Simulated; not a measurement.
All-electron atom: the rhodium ion Rh+ in [Kr] 4d8 (the NIST ground configuration). Method: non-relativistic Kohn-Sham, PBE, spin-polarised, spherical densities, point nucleus; open shells are filled with parallel spins first (spin-orbit coupling, left out, can overturn this in heavy ions); relativity is left out, which matters for an element this heavy; computed with a radial shooting solver on a logarithmic mesh with Libxc functionals.

Local quantities along the radius. ELF = 1/(1 + alpha^2) is the electron localisation function; alpha = (tau - tau_W)/tau_unif compares the Pauli kinetic energy density with that of the uniform gas (summed over spins); -r V(r) is the screened charge that the Kohn-Sham potential of spin up presents (atomic units); r v_xc is r times the local exchange-correlation potential of spin up (hartree bohr); 4 pi r^2 rho is in e/bohr.

r (bohr)	ELF	alpha	-r V(r)	r v_xc	4 pi r^2 rho
0.001676	1.000	0.01987	44.68	-0.09773	1.936
0.00192	1.000	0.02046	44.63	-0.1065	2.485
0.002182	1.000	0.02112	44.58	-0.1157	3.136
0.0025	1.000	0.02195	44.51	-0.1266	4.000
0.002864	0.999	0.02294	44.43	-0.1389	5.081
0.003281	0.999	0.02413	44.34	-0.1527	6.423
0.003759	0.999	0.02558	44.24	-0.1680	8.076
0.004307	0.999	0.02734	44.13	-0.1850	10.09
0.004934	0.999	0.02951	43.99	-0.2037	12.52
0.005653	0.999	0.03222	43.84	-0.2242	15.41
0.006477	0.999	0.03563	43.67	-0.2466	18.78
0.007361	0.998	0.03970	43.48	-0.2692	22.41
0.008434	0.998	0.04527	43.26	-0.2948	26.72
0.009662	0.997	0.05262	43.01	-0.3219	31.43
0.01107	0.996	0.06251	42.72	-0.3500	36.40
0.01268	0.994	0.07611	42.40	-0.3788	41.41
0.01453	0.991	0.09526	42.03	-0.4075	46.17
0.01665	0.985	0.1229	41.62	-0.4354	50.36
0.01907	0.974	0.1639	41.16	-0.4614	53.59
0.02185	0.951	0.2259	40.65	-0.4847	55.56
0.02483	0.910	0.3146	40.11	-0.5032	56.06
0.02845	0.827	0.4578	39.48	-0.5188	55.20
0.0326	0.690	0.6708	38.78	-0.5304	53.22
0.03735	0.521	0.9588	38.02	-0.5385	50.77
0.04279	0.382	1.272	37.17	-0.5450	48.80
0.04902	0.314	1.478	36.24	-0.5551	48.32
0.05616	0.323	1.447	35.25	-0.5832	50.09
0.06434	0.405	1.211	34.19	-0.6397	54.28
0.07372	0.538	0.9274	33.05	-0.7139	60.17
0.08378	0.657	0.7219	31.90	-0.7828	65.84
0.09599	0.737	0.5973	30.59	-0.8430	70.05
0.11	0.757	0.5659	29.18	-0.8831	70.61
0.126	0.712	0.6360	27.70	-0.8997	66.88
0.1444	0.587	0.8396	26.15	-0.8939	59.99
0.1654	0.416	1.185	24.52	-0.8746	52.60
0.1895	0.311	1.488	22.84	-0.8632	47.84
0.2171	0.332	1.418	21.16	-0.9088	47.55
0.2487	0.471	1.061	19.50	-1.015	51.04
0.2827	0.632	0.7632	17.92	-1.114	54.93
0.3238	0.742	0.5897	16.26	-1.187	55.92
0.371	0.775	0.5391	14.64	-1.206	51.27
0.4251	0.729	0.6089	13.11	-1.164	41.52
0.487	0.560	0.8861	11.64	-1.070	29.92
0.5579	0.295	1.546	10.26	-0.9559	20.38
0.6392	0.174	2.176	8.922	-0.8577	15.24
0.7323	0.264	1.668	7.798	-0.9498	14.24
0.839	0.538	0.9258	6.753	-1.090	15.20
0.9536	0.719	0.6257	5.797	-1.177	15.75
1.093	0.765	0.5543	4.859	-1.218	14.78
1.252	0.731	0.6063	4.039	-1.202	12.31
1.434	0.641	0.7488	3.362	-1.144	9.207
1.643	0.506	0.9881	2.828	-1.057	6.303
1.882	0.358	1.341	2.421	-0.9562	4.029
2.157	0.231	1.825	2.114	-0.8493	2.438
2.471	0.140	2.482	1.882	-0.7409	1.402
2.831	0.079	3.425	1.707	-0.6376	0.7601
3.217	0.042	4.806	1.590	-0.5573	0.3987
3.686	0.018	7.322	1.509	-0.4957	0.1830
4.223	0.007	12.14	1.442	-0.4377	0.07439
4.838	0.002	22.36	1.359	-0.3581	0.02600
5.543	0.000	46.52	1.262	-0.2622	0.007592

On this mesh the ELF has minima near r = 0.049, 0.19, 0.64 bohr, which separate the shells, and maxima near 0.11 (0.76), 0.37 (0.77), 1.1 (0.76).

Cost: the run behind this needed 0.24 s (wall time) on one thread (processor not recorded).
